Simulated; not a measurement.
`N[Si@H](F)N[Si@H](N)F` + CH₃OH → `CO[SiH](N)F` + `N[SiH](N)F`  (ligand exchange at the Si–N bond)

Computed with an electronic-structure code on PBE0-D4/def2-TZVP structures; ΔE is electronic, products minus reactants. CCSD(T)/CBS is the MP2 limit (def2-TZVPP, def2-QZVPP) plus CCSD(T) − MP2 in def2-TZVPP, frozen cores. This one scheme is used for every species. Functionals use def2-TZVPP. B3LYP here is the variant with VWN-RPA as its local correlation; programs differ in this. Each species was taken in one conformer, which may not be the lowest.

| level | ΔE (kcal/mol) | difference from CCSD(T)/CBS |
| --- | --- | --- |
| PBE-D4 | -6.9 | 1.5 |
| r2SCAN-D4 | -8.6 | -0.2 |
| PBE0-D4 | -7.2 | 1.2 |
| B3LYP-D4 | -8.2 | 0.2 |
| B2PLYP | -9.8 | -1.4 |
| PBE | -8.4 | 0.0 |
| r2SCAN | -9.1 | -0.7 |
| B3LYP | -10.5 | -2.1 |
| HF/def2-TZVPP | -12.0 | -3.6 |
| MP2/def2-TZVPP | -8.3 | 0.1 |
| SCS-MP2/def2-TZVPP | -9.0 | -0.6 |
| CCSD/def2-TZVPP | -8.8 | -0.4 |
| CCSD(T)/def2-TZVPP | -8.2 | 0.2 |
| MP2/def2-QZVPP | -8.5 | -0.1 |
| MP2/CBS(def2) | -8.5 | -0.1 |
| CCSD/CBS(def2) | -9.0 | -0.6 |
| CCSD(T)/CBS | -8.4 | 0 |

Largest T1 diagnostic among the species: 0.011.

In def2-TZVPP, CCSD(T) changes the Hartree–Fock value by +3.8 kcal/mol (the triples alone add +0.6 kcal/mol) and MP2 changes it by +3.7 kcal/mol. The D4 term adds +2.3 kcal/mol with B3LYP and +1.3 kcal/mol with PBE0; it sums over pairs of atoms, weighted by their polarisabilities, and B3LYP, whose exchange is more repulsive, gets the larger term.

CCSD(T)/CBS has its own doubt, a few kJ/mol and more with outer-core shells, so smaller differences from it don't rank the levels.

Wall times of runs on species here (6 to 14 atoms): PBE0-D4/def2-TZVPP single point (4 runs), 1.2 to 3.2 s each on 2 to 4 threads, plus one NVIDIA H100 GPU for one of the runs; PBE0-D4/def2-TZVP vibrational analysis (3 runs), 29 s to 1.8 min each on 2 to 4 threads. The processor was AMD EPYC 7R13 (where recorded). Some hosts and some GPUs were shared, so the times are rough. The program was a development build.
